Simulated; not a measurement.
Isolated molecules relaxed with PBE0-D4/def2-TZVP; ΔE leaves out vibrations. CCSD(T)/CBS adds triple-zeta CCSD(T) − MP2 to the extrapolated MP2 energy (def2 sets, frozen cores). DFT in def2-TZVPP. B3LYP here is the variant with VWN-RPA as its local correlation; programs differ in this. def2 core potentials past Kr. For Sn outer-core shells are correlated without core-valence functions, which leaves a few kJ/mol of doubt a bond. Each species was taken in one conformer, which may not be the lowest.

Reaction (formal exchange of groups at the Sn–C bond): `OC[CH2][SnH3]` + `C=COC` → `C=[CH][SnH3]` + `COCCO`

`OC[CH2][SnH3]`:

Cartesian coordinates in Å:
```
O 2.428 -0.184 0.013
C 1.091 -0.228 -0.453
C 0.184 0.200 0.672
Sn -1.893 0.186 0.124
H 3.011 -0.457 -0.701
H 0.832 -1.245 -0.782
H 0.963 0.439 -1.318
H 0.441 1.211 0.996
H 0.311 -0.464 1.530
H -2.366 -1.392 -0.337
H -2.843 0.691 1.449
H -2.159 1.243 -1.193
```

`C=COC`:

Z-matrix (Å, degrees):
```
C
O 1 1.408
H 1 1.095 2 111.0
H 1 1.089 2 106.6 3 119.3
H 1 1.095 2 111.0 3 -121.4
C 2 1.344 1 116.4 3 60.7
C 6 1.330 2 128.1 1 0.0
H 6 1.085 2 110.2 1 -180.0
H 7 1.081 6 123.6 2 -0.0
H 7 1.081 6 118.7 2 180.0
```

`C=[CH][SnH3]`:

```xyz
9

C     1.652   -0.016    0.145
C     0.565    0.457   -0.452
Sn   -1.396   -0.168    0.074
H     1.603   -0.754    0.942
H     2.651    0.313   -0.134
H     0.683    1.194   -1.243
H    -2.330    1.164    0.597
H    -1.250   -1.308    1.337
H    -2.178   -0.882   -1.266
```

`COCCO`:

Z-matrix (Å, degrees):
```
C
O 1 1.401
H 1 1.099 2 111.4
H 1 1.090 2 107.7 3 -119.5
H 1 1.099 2 111.4 3 121.2
C 2 1.407 1 112.9 3 -59.9
C 6 1.507 2 107.4 1 174.7
H 6 1.101 2 110.7 1 -64.7
H 6 1.100 2 110.1 1 55.0
O 7 1.407 6 111.7 2 -60.9
H 7 1.099 6 109.1 2 62.3
H 7 1.093 6 109.6 2 -179.6
H 10 0.963 7 106.4 6 50.7
```

| level | ΔE (kJ/mol) | difference from CCSD(T)/CBS |
| --- | --- | --- |
| PBE-D4 | 28.0 | 9.2 |
| r2SCAN-D4 | 26.1 | 7.3 |
| PBE0-D4 | 24.5 | 5.7 |
| B3LYP-D4 | 21.3 | 2.5 |
| ωB97X-V | 18.7 | -0.1 |
| ωB97M-V | 19.8 | 1.0 |
| B2PLYP | 19.7 | 0.9 |
| PBE | 27.3 | 8.5 |
| r2SCAN | 26.0 | 7.2 |
| PBE0 | 23.9 | 5.1 |
| B3LYP | 20.1 | 1.3 |
| HF/def2-TZVPP | 6.4 | -12.4 |
| MP2/def2-TZVPP | 21.3 | 2.5 |
| SCS-MP2/def2-TZVPP | 16.3 | -2.5 |
| CCSD/def2-TZVPP | 14.4 | -4.4 |
| CCSD(T)/def2-TZVPP | 16.2 | -2.6 |
| HF/def2-QZVPP | 6.7 | -12.1 |
| MP2/def2-QZVPP | 22.9 | 4.1 |
| SCS-MP2/def2-QZVPP | 17.8 | -1.0 |
| HF/CBS(def2) | 6.8 | -12.0 |
| MP2/CBS(def2) | 23.9 | 5.1 |
| CCSD/CBS(def2) | 17.0 | -1.8 |
| CCSD(T)/CBS | 18.8 | 0 |

Largest T1 diagnostic among the species: 0.013.

In def2-TZVPP, CCSD(T) changes the Hartree–Fock value by +9.8 kJ/mol (the triples alone add +1.8 kJ/mol) and MP2 changes it by +14.8 kJ/mol. From PBE to PBE0 (25 % exact exchange), in def2-TZVPP and without D4, ΔE moves by −3.4 kJ/mol.

CCSD(T)/CBS has its own doubt, a few kJ/mol and more with outer-core shells, so smaller differences from it don't rank the levels.

Wall-clock times of runs on species here (9 to 13 atoms): PBE0-D4/def2-TZVPP single point (4 runs), 1.6 to 4.1 s each on 2 to 4 threads; r2SCAN-D4/def2-TZVPP single point (4 runs), 2.4 to 6.5 s each on 2 to 4 threads; B97M-V/def2-TZVPP single point (2 runs), 4 to 12 s each on 2 threads; wB97M-V/def2-TZVPP single point (4 runs), 6 to 15 s each on 2 to 4 threads; PBE0-D4/def2-TZVP relaxation (4 runs), 12 to 22 s each on 2 to 4 threads, plus one NVIDIA H100 GPU for one of the runs; PBE0-D4/def2-TZVP vibrational analysis (2 runs), 69 s to 2.3 min each on 2 threads. They ran on AMD EPYC 7R13 or Arm Neoverse V2 (where recorded). Some hosts and some GPUs were shared, so the times are rough. The program was a development build.
